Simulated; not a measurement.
Input:

Input:
```yaml
crystal:
  periodic: [false, false, false]
  atoms:
    - {symbol: F, position_ang: [-0.00000000, -0.00000000, -1.22923556]}
    - {symbol: B, position_ang: [0.00000000, 0.00000000, 0.00000000]}
    - {symbol: F, position_ang: [0.00000000, 0.00000000, 1.22923556]}
basis:
  gaussian:
    orbitals: def2-TZVPD
hamiltonian:
  xc: {name: PBE}
total_charge: 1
output: {forces: true}
```

Problem. Which total energy does the run end on?

Solution. -224.12698 Eh (PBE/def2-TZVPD). The basis has 117 functions.
